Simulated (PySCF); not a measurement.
Consider boric acid, `OB(O)O` (BH3O3). Numbering: `[OH:1][B:2]([OH:3])[OH:4]`

Energies: M06-2X/def2-TZVP (PySCF, density fitting, integration grid level 3) on PBE0-D3(BJ)/def2-SVP structures. Thermal corrections: PBE0-D3(BJ)/def2-SVP frequencies, unscaled, ideal gas at 298.15 K and 1 bar, quasi-RRHO entropy.

(1) Rank these bonds by dissociation enthalpy, weakest first.
A. O1–B2
B. O1–H

(2) For O1–H, what are ΔE (electronic) and ΔG(298 K) of the homolysis?

Answers

(1) B (475 kJ/mol), A (603 kJ/mol).

(2) ΔE = 503 and ΔG = 440 kJ/mol, beside ΔH = 475 kJ/mol. The radicals are `[O]B(O)O` and H•.

---

Consider fluorodimethoxyborane, `COB(F)OC` (C2H6BFO2). Atom numbers as in the mapped SMILES `[CH3:1][O:2][B:3]([F:4])[O:5][CH3:6]`.

Energies: M06-2X/def2-TZVP (PySCF, density fitting, integration grid level 3) on PBE0-D3(BJ)/def2-SVP structures. Zero-point and thermal terms (298.15 K, 1 bar) come from unscaled GFN2-xTB harmonic frequencies, with soft modes damped to free rotors in the entropy. These were taken at the GFN2-xTB minima.

(1) Rank these bonds by dissociation enthalpy, weakest first.
A. O2–B3
B. C1–O2
C. B3–F4
D. C1–H

(2) For C1–H, what are ΔE (electronic) and ΔG(298 K) of the homolysis?

## Answers

(1) D (406 kJ/mol), B (454 kJ/mol), A (570 kJ/mol), C (706 kJ/mol).

(2) ΔE = 437 and ΔG = 373 kJ/mol, beside ΔH = 406 kJ/mol. The radicals are `[CH2]OB(F)OC` and H•.

---

Consider `Cl[SiH2]Cl` (Cl2H2Si). Non-hydrogen atoms are numbered in `[Cl:1][SiH2:2][Cl:3]`.

Level of theory: M06-2X/def2-TZVP single points in PySCF, grid level 3; every species was optimised with PBE0-D3(BJ)/def2-SVP. Thermal corrections: PBE0-D3(BJ)/def2-SVP frequencies, unscaled, ideal gas at 298.15 K and 1 bar, quasi-RRHO entropy.

Question: Rank these bonds by dissociation enthalpy, weakest first.
A. Si2–H
B. Cl1–Si2

Answer: A (371 kJ/mol), B (459 kJ/mol).

Question: For Cl1–Si2, what are ΔE (electronic) and ΔG(298 K) of the homolysis?

Answer: ΔE = 466 and ΔG = 416 kJ/mol, beside ΔH = 459 kJ/mol. The radicals are Cl• and `[SiH2]Cl`.

Note: spin-orbit coupling is left out of the energies, which matters for open shells on the heavier atoms.

Time and hardware: 3 timed runs behind this (inputs of 5 to 12 atoms) took 85 s to 5.3 min of wall time each, on one thread of Arm Neoverse N1 or Arm Neoverse V2. The hosts were shared, so the times are rough.
